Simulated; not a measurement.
All-electron atom: F3+ in [He] 2s2 2p2.

Method: scalar-relativistic Kohn-Sham, XLYP, spin-polarised, spherical densities, point nucleus; open shells are filled with parallel spins first; computed with a radial shooting solver on a logarithmic mesh with Libxc functionals.

Energy parts (eV):
| part | energy |
|---|---|
| total | -2602.565 |
| kinetic | 2603.291 |
| electron-nucleus | -5822.634 |
| Hartree | 852.042 |
| exchange-correlation | -235.264 |

Orbitals (lengths in bohr, moments of r in powers of bohr; <r^-3> diverges for s and p1/2; r(90%) holds 90 % of the orbital's charge):
orbital	occ.	eigenvalue (eV)	<r^-3>	<r^4>	r(90%)
1s up	1	-743.1323	-	0.004583	0.316
1s down	1	-740.9615	-	0.004518	0.314
2s up	1	-93.2836	-	1.433	1.36
2s down	1	-87.8492	-	1.584	1.39
2p up	2	-75.1449	12.32	1.425	1.35
2p down	0	-69.4404	11.81	1.666	1.40

The highest occupied level is 2p up at -75.145 eV. Summed over all electrons, <r^2> = 3.575 bohr^2, which gives a Langevin (diamagnetic) susceptibility term of -2.83 x 10^-6 cm^3/mol. The density falls to 0.001 e/bohr^3 at r = 2.25 bohr.

Time and hardware: the run behind this took 0.12 s of wall time on one thread of Arm Neoverse N1. The host was shared, so the time is rough.
